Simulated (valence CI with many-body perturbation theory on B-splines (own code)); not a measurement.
**E1 line list for Lv103+**

Calculated by valence CI with perturbative core correlation (CI+MBPT): three valence electrons over a frozen Dirac-Fock core [Ne], a basis of 11 s, 11 p, 10 d, 8 f, 5 g, 2 h functions for each j, with the one-electron correlation potential Σ1 (screened to all orders), the two-electron term Σ2, the three-electron term Σ3, Breit, model QED; selected single and double excitations, second order for the rest, scaled by the run's own slope (own B-spline code, finite nucleus).

The last digits are not significant, and no measured levels were compared; by estimate large intervals hold to a few tenths of a per cent, small ones and those within an open d or f shell to about a per cent. The start configuration was taken from a lighter ion of the sequence.

Lines 51 to 100 of 568 in falling wavelength, among levels below 13751 eV, chosen from the strongest by gf and those to the six lowest levels. Wavelengths and rates use the calculated energies. Electric multipoles are in the length gauge, E1 and E2 with the static RPA response of the core. Weak lines are less certain than strong ones. Lines between different terms over intervals too small for the method are left out, as are lines whose strength nearly cancels. The highest levels of a list are the least certain.

Levels are named by their leading jj configuration (3d3/2^4 stands for four electrons in 3d with j = 3/2), which in mixed levels can hold well under half, so a name can repeat and another be missing. Letters in brackets count levels of one name in rising energy.

```tsv
λ vac (Å)	Upper	Lower	A (s⁻¹)	S (a.u.)
27.37	(3s 3p1/2 3d3/2) J=3/2 [b]	(3s 3p1/2 3p3/2) J=5/2	2.10e+10	8.52e-04
26.82	(3s 3p1/2 3d3/2) J=1/2	(3s 3p1/2 3p3/2) J=3/2 [a]	1.27e+10	2.42e-04
25.50	(3s 3p1/2 3d3/2) J=3/2 [b]	(3s 3p1/2 3p3/2) J=3/2 [a]	1.63e+09	5.33e-05
13.19	(3p1/2 3d5/2^2) J=9/2	(3s 3d3/2 3d5/2) J=7/2 [b]	4.84e+11	5.49e-03
12.68	(3p1/2 3d3/2 3d5/2) J=7/2 [b]	(3s 3d3/2^2) J=5/2	7.39e+11	5.95e-03
12.67	(3s 3p3/2 3d5/2) J=3/2 [a]	(3s 3p3/2^2) J=3/2	1.50e+12	6.03e-03
12.66	(3p1/2 3d5/2^2) J=9/2	(3s 3d3/2 3d5/2) J=7/2 [a]	1.08e+12	1.09e-02
12.61	(3s 3d5/2^2) J=5/2	(3s 3p3/2 3d5/2) J=3/2 [b]	1.08e+12	6.44e-03
12.58	(3s 3d5/2^2) J=9/2	(3s 3p3/2 3d5/2) J=7/2 [b]	8.80e+11	8.65e-03
12.45	(3s 3d5/2^2) J=7/2	(3s 3p3/2 3d5/2) J=5/2 [b]	5.03e+12	3.84e-02
12.43	(3p1/2 3d3/2 3d5/2) J=5/2 [b]	(3s 3d3/2^2) J=3/2	1.04e+12	5.91e-03
12.32	(3s 3d3/2 3d5/2) J=3/2 [b]	(3s 3p3/2 3d3/2) J=1/2 [c]	1.46e+12	5.40e-03
12.31	(3s 3d3/2 3d5/2) J=5/2 [b]	(3s 3p3/2 3d3/2) J=5/2 [b]	1.26e+12	6.95e-03
12.31	(3s 3d3/2 3d5/2) J=7/2 [b]	(3s 3p3/2 3d3/2) J=5/2 [b]	3.44e+12	2.53e-02
12.30	(3p1/2 3d5/2^2) J=7/2	(3p1/2 3p3/2 3d5/2) J=5/2 [b]	4.69e+12	3.45e-02
12.30	(3p1/2 3d3/2 3d5/2) J=7/2 [a]	(3p1/2 3p3/2 3d3/2) J=7/2	7.92e+11	5.82e-03
12.29	(3s 3d5/2^2) J=3/2	(3s 3p3/2 3d5/2) J=3/2 [b]	2.00e+12	7.33e-03
12.27	(3p1/2 3d5/2^2) J=5/2	(3p1/2 3p3/2 3d5/2) J=3/2 [b]	1.50e+12	8.20e-03
12.23	(3p3/2 3d3/2 3d5/2) J=7/2 [b]	(3p3/2^2 3d3/2) J=7/2	2.15e+12	1.55e-02
12.23	(3p1/2 3d5/2^2) J=3/2	(3p1/2 3p3/2 3d5/2) J=1/2	1.41e+12	5.11e-03
12.21	(3s 3p1/2 3d5/2) J=3/2	(3s 3p1/2 3p3/2) J=1/2	2.99e+12	1.07e-02
12.20	(3d3/2^2 3d5/2) J=5/2 [a]	(3p3/2 3d3/2^2) J=5/2	1.34e+12	7.22e-03
12.20	(3s 3p1/2 3d5/2) J=5/2 [a]	(3s 3p1/2 3p3/2) J=5/2	1.14e+11	6.11e-04
12.19	(3p3/2 3d3/2 3d5/2) J=5/2 [a]	(3p3/2^2 3d3/2) J=3/2 [a]	1.61e+12	8.62e-03
12.19	(3p1/2 3p3/2 3d5/2) J=3/2 [a]	(3p1/2 3p3/2^2) J=3/2	2.04e+12	7.29e-03
12.18	(3p3/2 3d3/2 3d5/2) J=3/2 [a]	(3p3/2^2 3d3/2) J=3/2 [a]	1.38e+12	4.94e-03
12.15	(3s 3d3/2 3d5/2) J=1/2	(3s 3p3/2 3d3/2) J=1/2 [c]	3.31e+12	5.86e-03
12.13	(3p3/2 3d3/2 3d5/2) J=3/2 [c]	(3p3/2^2 3d3/2) J=3/2 [b]	2.91e+12	1.03e-02
12.12	(3s 3d3/2 3d5/2) J=5/2 [b]	(3s 3p3/2 3d3/2) J=3/2 [b]	2.07e+12	1.09e-02
12.12	(3s 3d5/2^2) J=9/2	(3s 3p3/2 3d5/2) J=7/2 [a]	4.66e+12	4.09e-02
12.08	(3p1/2 3d5/2^2) J=9/2	(3p1/2 3p3/2 3d5/2) J=7/2 [b]	3.25e+12	2.82e-02
12.07	(3d3/2^2 3d5/2) J=5/2 [a]	(3p3/2 3d3/2^2) J=3/2 [a]	2.24e+12	1.17e-02
12.07	(3d3/2^2 3d5/2) J=9/2	(3p3/2 3d3/2^2) J=7/2	3.84e+12	3.33e-02
12.07	(3p1/2 3d3/2 3d5/2) J=5/2 [a]	(3p1/2 3p3/2 3d3/2) J=3/2 [a]	2.06e+12	1.07e-02
12.06	(3s 3d5/2^2) J=3/2	(3s 3p3/2 3d5/2) J=1/2	1.94e+12	6.73e-03
12.05	(3s 3p3/2 3d5/2) J=1/2	(3s 3p3/2^2) J=1/2	4.14e+12	7.15e-03
12.04	(3p3/2 3d3/2 3d5/2) J=5/2 [d]	(3p3/2^2 3d3/2) J=3/2 [b]	4.02e+12	2.08e-02
12.03	(3s 3d5/2^2) J=7/2	(3s 3p3/2 3d5/2) J=7/2 [b]	2.12e+12	1.46e-02
12.02	(3p1/2 3d3/2 3d5/2) J=9/2	(3p1/2 3p3/2 3d3/2) J=7/2	3.57e+12	3.06e-02
12.02	(3d3/2^2 3d5/2) J=7/2	(3p3/2 3d3/2^2) J=5/2	3.01e+12	2.06e-02
12.01	(3d3/2^2 3d5/2) J=7/2	(3p3/2 3d3/2^2) J=7/2	9.23e+11	6.31e-03
11.99	(3s 3p3/2 3d5/2) J=5/2 [a]	(3s 3p3/2^2) J=5/2	2.97e+12	1.51e-02
11.98	(3p3/2^2 3d5/2) J=3/2	(3p3/2^3) J=3/2	5.39e+12	1.83e-02
11.98	(3p3/2 3d3/2 3d5/2) J=7/2 [c]	(3p3/2^2 3d3/2) J=5/2	5.78e+12	3.93e-02
11.98	(3d3/2^2 3d5/2) J=5/2 [b]	(3p3/2 3d3/2^2) J=3/2 [b]	3.79e+12	1.93e-02
11.98	(3d3/2^2 3d5/2) J=1/2	(3p3/2 3d3/2^2) J=1/2	3.18e+12	5.39e-03
11.97	(3p3/2 3d3/2 3d5/2) J=5/2 [c]	(3p3/2^2 3d3/2) J=5/2	2.86e+12	1.45e-02
11.96	(3s 3d3/2 3d5/2) J=7/2 [a]	(3s 3p3/2 3d3/2) J=5/2 [a]	4.23e+12	2.86e-02
11.96	(3s 3p1/2 3d5/2) J=5/2 [b]	(3s 3p1/2 3p3/2) J=3/2 [b]	2.54e+12	1.29e-02
11.95	(3p1/2 3p3/2 3d5/2) J=5/2 [a]	(3p1/2 3p3/2^2) J=5/2	2.14e+12	1.08e-02
```

Run time: a run of the calculation behind this took 74 s of wall time on one thread of Arm Neoverse V1. The host was shared with other jobs, which can slow a run.
